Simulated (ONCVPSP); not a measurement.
gadolinium (Gd) ONCV: all-electron and pseudo phase curves

ONCVPSP 4.0.1 input, shortened (lines: element, Z, core and valence counts, functional; n l f; lmax; l rc ep ncon nbas qcut; lloc lpopt rc5 dvloc0; l nproj debl; icmod fcfact rcfact), LDA (Perdew-Zunger), scalar-relativistic:

```
  Gd 64.00    9    3        3      upf
    1    0    2.00
    2    0    2.00
    2    1    6.00
    3    0    2.00
    3    1    6.00
    3    2   10.00
    4    0    2.00
    4    1    6.00
    4    2   10.00
    4    3    7.00
    5    0    2.00
    5    1    6.00
    3
    0    1.55    0.00    4    8    4.50
    1    1.85    0.00    3    7    6.70
    2    1.40    0.17    4    8    6.60
    3    1.00    0.00    4    9   16.30
    4    5    0.65    0.00
    0    1    1.80
    1    2    3.20
    2    2    1.50
    3    2    2.90
    3    6.40    1.70
```

In the d channel the program set the typed energies aside and used 0.050, 1.550 Ha.

The phase is arctan(r·R′/R) of the radial function R(r), unwrapped; energies in Ha, scanned from -4 to 5 Ha. A pole is an energy at which the radial function vanishes at the test radius. The pseudo phase is shifted by a multiple of π to meet the all-electron one at the reference energy, and phase errors are pseudo minus all-electron; the curves can meet again beyond the range given. Levels narrower than the energy grid can be missing from the lists of poles.

| channel | radius (bohr) | reference energy (Ha) | poles, all-electron | poles, pseudo | unbroken range about the reference energy with phases within 0.05 rad | phase error 1 Ha above the reference energy (rad) |
| --- | --- | --- | --- | --- | --- | --- |
| s | 1.58 | -2.75 | -0.94 | -1.78, -0.35 | -3.7 to -1.9 | -0.135 |
| p | 1.88 | -1.91 | -0.85 | -0.85 | the whole range | -0.000 |
| d | 1.42 | 0.05 | 4.81 | 4.92 | the whole range | -0.001 |
| f | 1.01 | -1.25 | 0.68 | 0.68 | the whole range | +0.000 |

Note: ghosts flagged at negative energy: s at -825.2 eV, p at -317.3 eV, s at -43.7 eV; GHOST(+) flagged for d at 32.5 eV. A true bound ghost makes a file unfit for plane-wave use.

Phases in the s channel:

```csv
E (Ha),all-electron,pseudo
-3.98,0.174,0.115
-3.50,-0.579,-0.608
-3.02,-1.057,-1.060
-2.54,-1.287,-1.288
-2.06,-1.414,-1.437
-1.58,-1.495,-4.123
-1.10,-1.554,-4.623
-0.62,-1.602,-4.686
-0.14,-1.645,-4.730
0.34,-1.686,-4.768
0.82,-1.729,-4.802
1.30,-1.779,-4.838
1.78,-1.842,-4.876
2.26,-1.929,-4.922
2.74,-2.065,-4.980
3.22,-2.309,-5.062
3.70,-2.789,-5.191
4.18,-3.489,-5.422
4.66,-3.980,-5.888
```

Cost: the ONCVPSP run behind this took 5.2 s on one thread (processor not recorded).
